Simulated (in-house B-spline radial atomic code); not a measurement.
Settings and results of a run for Es5+. Computed with an all-electron radial atomic-structure program (B-spline basis): scalar-relativistic (X2C) wB97X, spin-polarised, spherical fractional occupations, Fermi nucleus of rms radius 5.85048 fm.

Command:
```bash
python run_scf.py task.json out
```
Settings (nuclear radius in fm, mass in u):
```
Z                99
configuration    [Rn] 5f8
hamiltonian      x2c
method           wb97x
spin_polarised   True
nucleus          fermi
rms_radius       5.85048
atomic_mass      252.08298
speed_of_light   137.035999084
```

Output (hartree, bohr):
```
 radial grid: 70 intervals, B-splines of order 8, outer radius 33.6842 bohr

 iter        energy (Eh)    residual
    1      -33810.287822    1.96e+00
    2      -33828.061564    7.28e-01
    3      -33837.453539    1.97e-01
    4      -33838.028482    7.28e-02
    5      -33838.093660    2.01e-02
    6      -33838.101546    4.97e-03
    7      -33838.101846    1.90e-03
    8      -33838.101947    2.04e-04
    9      -33838.101947    1.59e-05
   10      -33838.101947    2.05e-06
   11      -33838.101947    1.57e-07

 total energy                    -33838.10195
 kinetic                           43322.1284
 electron-nucleus                 -88914.5619
 Hartree                           12313.4270
 exact exchange                      -99.4274
 exchange-correlation               -459.6681

 orbital      occ     eigenvalue          <r>       <r^2>       <1/r>       r_max
 1s up      1.000     -5090.8825    0.0112074 0.000184512     166.941    0.005946
 1s down    1.000     -5090.8824    0.0112074 0.000184512     166.941    0.005946
 2s up      1.000      -982.4044    0.0500263  0.00304383     40.4632     0.04272
 2s down    1.000      -982.4030    0.0500261  0.00304379     40.4634     0.04272
 2p up      3.000      -802.3181     0.047752  0.00281806     27.4175     0.03656
 2p down    3.000      -802.3167    0.0477517  0.00281802     27.4176     0.03656
 3s up      1.000      -256.3185     0.131424   0.0199446     14.0537      0.1224
 3s down    1.000      -256.2787     0.131415   0.0199419     14.0552      0.1224
 3p up      3.000      -206.8684     0.136739   0.0218305      10.667      0.1262
 3p down    3.000      -206.8250     0.136728   0.0218273     10.6682      0.1262
 3d up      5.000      -165.1032     0.126134   0.0185974     9.49484       0.104
 3d down    5.000      -165.0650     0.126118   0.0185928     9.49597       0.104
 4s up      1.000       -70.2206     0.283873   0.0911498     5.87862      0.2719
 4s down    1.000       -70.1964     0.283899     0.09116     5.87694       0.272
 4p up      3.000       -53.9703     0.307306    0.107417       4.718      0.2925
 4p down    3.000       -53.9493     0.307291    0.107394     4.71746      0.2925
 4d up      5.000       -38.2169     0.319597     0.11753     4.16437      0.2965
 4d down    5.000       -38.1924     0.319518    0.117448     4.16447      0.2965
 5s up      1.000       -18.2164      0.57945    0.375459     2.60472      0.5549
 5s down    1.000       -18.0980     0.577989    0.373546     2.61373      0.5544
 5p up      3.000       -12.9787     0.651747    0.476719     2.13108      0.6169
 5p down    3.000       -12.8267     0.649559    0.473559     2.14006      0.6157
 4f up      7.000       -22.7201      0.31011    0.111754     3.80516      0.2537
 4f down    7.000       -22.6750     0.310112     0.11172     3.80436      0.2539
 5d up      5.000        -7.6137     0.754512    0.645497     1.76865      0.6914
 5d down    5.000        -7.4119     0.751582    0.640904     1.77767      0.6886
 6s up      1.000        -4.6355      1.23025     1.68542     1.11809       1.146
 6s down    1.000        -4.4885      1.24555     1.72806     1.09929       1.153
 6p up      3.000        -3.2215      1.46612      2.3968     0.89256       1.345
 6p down    3.000        -3.1236      1.49245     2.48221    0.870905       1.361
 5f up      7.000        -2.7411      1.00827     1.19391     1.28971      0.8281
 5f down    1.000        -2.2349      1.03514      1.2704     1.26562      0.8283
```

Run time, properties included: 3.5 s on 1 thread of Arm Neoverse V2 (shared host).

Caution: exact exchange at fractional occupations of open shells leaves self-interaction of up to several eV.

One-electron X2C: radii and densities carry no picture-change correction, so inner-shell <1/r> comes out high (for 1s by about 2 % at Z = 33, 5 % at 54, 10 % at 75, 30 % at 118) and <r> low.
